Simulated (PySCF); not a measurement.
FS, charge -1, singlet, at a GFN2-xTB geometry (a state made from the parent by changing its charge); HF/def2-SV(P) in PySCF.

Here is a job for PySCF.
```python
from pyscf import gto, scf

mol = gto.Mole()
mol.atom = '''
    F    -0.00000000   -0.00000000   -1.11677952
    S     0.00000000    0.00000000    0.62818848
'''
mol.basis = 'def2-sv(p)'
mol.charge = -1
mol.verbose = 4
mol.build()

mf = scf.RHF(mol)
mf.kernel()
```

The log (banner, timings and long lists left out):

```
PySCF version 2.14.0

[INPUT] verbose = 4
[INPUT] num. atoms = 2
[INPUT] num. electrons = 26
[INPUT] charge = -1
[INPUT] spin (= nelec alpha-beta = 2S) = 0
[INPUT] symmetry False subgroup None
[INPUT] Mole.unit = angstrom
[INPUT] Symbol           X                Y                Z      unit          X                Y                Z       unit  Magmom
[INPUT]  1 F      0.000000000000   0.000000000000  -1.116779520000 AA    0.000000000000   0.000000000000  -2.110407434323 Bohr   0.0
[INPUT]  2 S      0.000000000000   0.000000000000   0.628188480000 AA    0.000000000000   0.000000000000   1.187104181807 Bohr   0.0

nuclear repulsion = 43.6692927162447
number of shells = 14
number of NR pGTOs = 60
number of NR cGTOs = 32
basis = def2-sv(p)
ecp = {}

******** <class 'pyscf.scf.hf.RHF'> ********
method = RHF
initial guess = minao
damping factor = 0
level_shift factor = 0
DIIS = <class 'pyscf.scf.diis.CDIIS'>
diis_start_cycle = 1
diis_space = 8
diis_damp = 0
SCF conv_tol = 1e-09
SCF conv_tol_grad = None
SCF max_cycles = 50
direct_scf = True
direct_scf_tol = 1e-13
Set gradient conv threshold to 3.16228e-05
Initial guess from minao.
init E= -496.384092138961
  HOMO = -0.264157828698308  LUMO = -0.0814447030690366  gap/eV = 4.97188
cycle= 1 E= -496.692258430482  delta_E= -0.308  |g|= 0.385  |ddm|=  1.5
  HOMO = -0.0530120610335799  LUMO = 0.432393617989899  gap/eV = 13.20856
cycle= 2 E= -496.712267303981  delta_E= -0.02  |g|= 0.21  |ddm|= 0.451
  HOMO = -0.0648896178239122  LUMO = 0.411018726205546  gap/eV = 12.95013
cycle= 3 E= -496.719146066716  delta_E= -0.00688  |g|= 0.0288  |ddm|= 0.129
  HOMO = -0.0723863563284746  LUMO = 0.407463587887776  gap/eV = 13.05738
cycle= 4 E= -496.719340986555  delta_E= -0.000195  |g|= 0.00464  |ddm|= 0.0295
  HOMO = -0.0710729773058131  LUMO = 0.409197304668501  gap/eV = 13.06882
cycle= 5 E= -496.719349160746  delta_E= -8.17e-06  |g|= 0.000571  |ddm|= 0.0105
  HOMO = -0.0712207095976924  LUMO = 0.409082548232623  gap/eV = 13.06972
cycle= 6 E= -496.719349290949  delta_E= -1.3e-07  |g|= 0.000133  |ddm|= 0.00112
  HOMO = -0.0711968944590658  LUMO = 0.409102420700984  gap/eV = 13.06961
cycle= 7 E= -496.719349298119  delta_E= -7.17e-09  |g|= 3.67e-05  |ddm|= 0.000222
  HOMO = -0.0711992351214752  LUMO = 0.409097503182934  gap/eV = 13.06954
cycle= 8 E= -496.719349298815  delta_E= -6.96e-10  |g|= 9.31e-06  |ddm|= 5.08e-05
  HOMO = -0.0711976894978078  LUMO = 0.409098291307757  gap/eV = 13.06952
Extra cycle  E= -496.719349298855  delta_E= -4.01e-11  |g|= 3.72e-06  |ddm|= 1.2e-05
converged SCF energy = -496.719349298855
```
